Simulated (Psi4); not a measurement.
CaCl$_{2}$, singlet, geometry from GFN2-xTB, which is strongly bent here. The free molecule is linear and has no permanent dipole, so a dipole computed at this geometry comes from the bent shape.

Psi4 was given this input:
```
memory 2 GB

molecule {
0 1
  Ca    0.47552781   -0.54727445    0.33890628
  Cl    1.10927594    0.67446071   -1.57901272
  Cl   -1.66872043   -0.03060842    1.18029945
}

set basis cc-pv(d+d)z

energy('pbe0')
print_variables()
```

Question: Give the nuclear repulsion energy at the level PBE0/cc-pV(D+d)Z (Psi4 1.11).

Answer: 190.8726 Eh

Question: Estimate the dipole moment that PBE0/cc-pV(D+d)Z returns for this input.

Answer: 7.37 D

Question: Predict the total energy from PBE0/cc-pV(D+d)Z.

Answer: -3195.381128 Ry

Question: What is the computed number of basis functions (PBE0/cc-pV(D+d)Z)?

Answer: 73
